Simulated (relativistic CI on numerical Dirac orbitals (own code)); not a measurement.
## Radial parameters of Cf XXVI

Calculated at this level of theory: Dirac-Coulomb-Breit CI, KLI orbitals optimised for each configuration, model QED, unscaled Slater integrals (own radial code, finite nucleus).

Slater integrals F^k, G^k are unscaled and averaged over j, outside the closed core [Kr] 4d10 4f14; ζ comes from projecting the Hamiltonian with its Breit term on Σ l·s of the shell.

- 5s2.5p6.5d5: F^2(5d,5d) = 152080, F^4(5d,5d) = 105200, ζ(5d) = 51602 cm⁻¹; <r>(5d) = 0.6873, <r^2>(5d) = 0.5307 (bohr units).
- 5s2.5p6.5d4.5f: F^2(5d,5d) = 152130, F^4(5d,5d) = 105230, ζ(5d) = 51806, F^2(5d,5f) = 141510, F^4(5d,5f) = 96611, G^1(5d,5f) = 175360, G^3(5d,5f) = 112470, G^5(5d,5f) = 82176, ζ(5f) = 8040.8 cm⁻¹; <r>(5d) = 0.6869, <r^2>(5d) = 0.5301, <r>(5f) = 0.7565, <r^2>(5f) = 0.6483 (bohr units).
- 5s2.5p5.5d6: ζ(5p) = 512570, F^2(5d,5d) = 152170, F^4(5d,5d) = 105260, F^2(5p,5d) = 157450, G^1(5p,5d) = 194870, G^3(5p,5d) = 124560, ζ(5d) = 51838 cm⁻¹; <r>(5p) = 0.6234, <r^2>(5p) = 0.4353, <r>(5d) = 0.6868, <r^2>(5d) = 0.5299 (bohr units).

Question: Give the Racah parameters of the d shell in 5s2.5p6.5d5.

Answer: B = F²/49 − 5F⁴/441 = 1911 cm⁻¹ and C = 35F⁴/441 = 8349 cm⁻¹.

Averages of the first 10 configurations, taken without configuration mixing, which lowers the lowest level and can move excited configurations by several eV; other configurations of the list can lie among them:

```tsv
Configuration	Parity	States	Average energy above the lowest level (eV)
5s2.5p6.5d5	even	252	33.9
5s2.5p6.5d4.5f	odd	2940	189.7
5s2.5p5.5d6	odd	1260	200.2
5s2.5p6.5d4.6p	odd	1260	251.7
5s2.5p6.5d3.5f.6s	odd	3360	348.9
5s2.5p6.5d3.6s.6p	odd	1440	411.1
5s2.5p6.5d3.6s2	even	120	353.2
5s2.5p6.5d2.5f.6s2	odd	630	511.8
5s2.5p6.5d2.6s2.6p	odd	270	574.2
5p6.5d7	even	120	666.0
```

The calculation behind this took 1.1 s of wall time on one thread of Intel Xeon 6975P-C (Granite Rapids). The host was shared with other jobs.
